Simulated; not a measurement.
Ideal-gas functions of CH₃FOSSi, SMILES `O[C@@H]1S[Si@H]1F` at 500 K and 1 bar, from a frequency run at PBE0-D4/def2-TZVP.

Molar mass 110.18 g/mol, point group C1 (symmetry number 1), electronic degeneracy 1, moments of inertia 103.212, 199.929, 270.879 u Å². Harmonic wavenumbers (cm⁻¹, unscaled): 179, 214, 280, 316, 411, 497, 585, 649, 755, 821, 929, 989, 1156, 1246, 1400, 2299, 3121, 3819.

Use S(trans) = R[1.5 ln M + 2.5 ln T − 1.1517]; rotational temperatures θ = 24.2544 K / I; S(rot) = R[ln(√π/σ · √(T³/θAθBθC)) + 1.5]; for each mode x = 1.438777 ν̃/T, S = R[x/(eˣ − 1) − ln(1 − e⁻ˣ)] and H = RT x/(eˣ − 1); 1 cm⁻¹ = 0.0119627 kJ/mol; R = 8.31446 J/(mol·K).

Q: By hand: the entropy, in J/(mol·K).

A: Translation 178.2. Rotation: θ = 0.235, 0.1213, 0.0895 K, giving 119.6. Vibration, mode by mode: 13.92, 12.48, 10.33, 9.39, 7.39, 6.01, 4.90, 4.23, 3.33, 2.86, 2.24, 1.96, 1.33, 1.08, 0.76, 0.08, 0.01, 0.00, in all 82.3. Electronic 0.0. Sum 380.1 J/(mol·K).

Q: By hand: H − E and G − E in kJ/mol, counted from the electronic energy.

A: Zero-point energy ½ × 19666 × 0.0119627 = 117.6; thermal vibration 23.5; translation, rotation and pV give 4 RT = 16.6. H − E = 157.7 kJ/mol, and G − E = 157.7 − 500 × 380.1/1000 = -32.3 kJ/mol.

Vibration gives 22 % of the entropy. The sum counts one conformer and one mirror image; others add a mixing term.

Wall-clock times of runs on this molecule (8 atoms): PBE0-D4/def2-TZVP relaxation, 38 s; PBE0-D4/def2-TZVP vibrational analysis, 2 min. They ran on 2 threads of AMD EPYC 9B14. The hosts were shared, and the program was a development build.
